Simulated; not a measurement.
Reactions of `BC(F)OC#C`.

Calculated with an electronic-structure code (gas phase, PBE0-D4/def2-TZVP geometries, no zero-point term in ΔE). CBS: MP2 limit from def2 TZ/QZ plus the TZ coupled-cluster correction, frozen cores. This one scheme is used for every species. DFT in def2-TZVPP. For Ge outer-core shells are correlated without core-valence functions, which leaves a few kJ/mol of doubt a bond. Scalar relativity is left out up to krypton. Each species was taken in one conformer, which may not be the lowest.

```tsv
reaction	ωB97M-V (eV)
`BC(F)OC#C` + `[OH][GeH2][F]` → `B[O][GeH2][F]` + `C#COCF`	-1.58
`BC(F)OC#C` + `OCF` → `BOCF` + `C#COCF`	-1.54
`BC(F)OC#C` + `OBF` → `BOBF` + `C#COCF`	-1.32
`BC(F)OC#C` + `CB[SiH2]S` → `BS[SiH2]BC` + `C#COCF`	-1.08
`BC(F)OC#C` + `O=CO` → `BC(F)OC=O` + `C#CO`	-0.01
`BC(F)OC#C` + H₂ → `C#COCF` + BH₃	-0.27
`BC(F)OC#C` → `COB1C=C1F`	-2.94
`BC(F)OC#C` + CH₄ → `C#COC(C)F` + BH₃	0.12
`BC(F)OC#C` + `O[SiH2]F` → `BO[SiH2]F` + `C#COCF`	-1.51
`BC(F)OC#C` + H–F → `BC(F)F` + `C#CO`	-0.05
```

(1) Give the CCSD(T)/CBS values in the same order. (Estimate.)

Largest T1 diagnostic: 0.016, for `O=CO`.

## Answers

(1) The calculation gave: -1.57, -1.54, -1.32, -1.11, 0.01, -0.28, -2.84, 0.11, -1.51, 0.08 eV.

Wall times of runs on species here (2 to 13 atoms): PBE0-D4/def2-TZVPP single point (22 runs), 0.05 to 6.5 s each; PBE0-D4/def2-TZVP vibrational analysis (17 runs), 0.15 s to 2.7 min each. They ran on 2 to 4 threads of various AMD EPYC, Arm Neoverse and Intel Xeon processors (where recorded). Some hosts were shared, and the program was a development build.
